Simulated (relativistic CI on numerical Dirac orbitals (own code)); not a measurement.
Computed by Dirac-Coulomb-Breit CI, separate exchange-only KLI orbitals for each configuration, QED by a radiative potential, unscaled Slater integrals (own radial code, finite nucleus).

Configuration list (outside the closed core [Ne]): 3s2.3p6.3d10, 3s2.3p6.3d9.4s, 3s2.3p6.3d9.4p, 3s2.3p6.3d9.4d, 3s2.3p5.3d10.4s, 3s2.3p6.3d9.4f, 3s2.3p6.3d8.4s2, 3s2.3p5.3d10.4p, 3s2.3p6.3d8.4s.4p, 3s2.3p5.3d10.4d, 3s2.3p6.3d8.4s.4d, 3s2.3p6.3d9.5s, 3s2.3p6.3d8.4p2, 3s2.3p5.3d9.4s2, 3s2.3p5.3d10.4f, 3s2.3p6.3d9.5p, 3s.3p6.3d10.4s, 3s2.3p6.3d8.4p.4d, 3s2.3p6.3d9.5d, 3s2.3p5.3d9.4s.4p, 3s2.3p6.3d9.5f, 3s2.3p6.3d9.5g, 3s2.3p6.3d8.4d2, 3s2.3p5.3d9.4s.4d, 3s.3p6.3d10.4p, 3s2.3p5.3d9.4p2, 3s2.3p4.3d10.4s2, 3s2.3p6.3d9.6s, 3s.3p6.3d9.4s2, 3s2.3p5.3d10.5s, 3s2.3p6.3d9.6p, 3s2.3p5.3d9.4p.4d, 3s.3p6.3d10.4d, 3s2.3p6.3d9.6d, 3s2.3p4.3d10.4s.4p, 3s2.3p5.3d10.5p. Levels of other configurations are missing.

At this charge energies of transitions that change n are usually good to better than 1 %, and those within a shell (Δn = 0) to a few per cent.

Outline of the computed level scheme of Bh LXXX. Lowest level of each configuration: 3s2.3p6.3d10 1S_0 at 0.00 eV; 3s2.3p6.3d9.4s 3D_3 at 3658.49 eV; 3s2.3p6.3d9.4p 3P°_2 at 3849.19 eV; 3s2.3p5.3d10.4s 3P°_2 at 4687.66 eV; 3s2.3p6.3d9.4d 3P_1 at 4841.99 eV; 3s2.3p5.3d10.4p 3D_2 at 4891.60 eV; 3s2.3p6.3d9.4f 3P°_0 at 5261.40 eV.

Some strong electric-dipole decays among the lowest 45 levels: 3s2.3p6.3d9.4p 1P°_1 → 3s2.3p6.3d10 1S_0 (1.3e+14 s⁻¹); 3s2.3p5.3d10.4s 1P°_1 → 3s2.3p6.3d10 1S_0 (1.2e+14 s⁻¹); 3s2.3p6.3d9.4p 3D°_1 → 3s2.3p6.3d10 1S_0 (6.5e+13 s⁻¹); 3s2.3p5.3d10.4p 3P_1 → 3s2.3p6.3d9.4p 3P°_2 (2.6e+13 s⁻¹); 3s2.3p6.3d9.4d 3G_3 → 3s2.3p6.3d9.4p 3F°_2 (1.8e+13 s⁻¹); 3s2.3p6.3d9.4d 3G_4 → 3s2.3p6.3d9.4p 3F°_3 (1.8e+13 s⁻¹); 3s2.3p6.3d9.4p 3F°_3 → 3s2.3p6.3d9.4s 3D_2 (1.6e+13 s⁻¹); 3s2.3p6.3d9.4p 3F°_4 → 3s2.3p6.3d9.4s 3D_3 (1.6e+13 s⁻¹).

LS names give the leading component of a level, which can be under half, so a name can repeat, a term be missing and a line seem to break the LS rules.

Cost: the run behind this took 4.6 s (wall time) on one thread (processor not recorded).
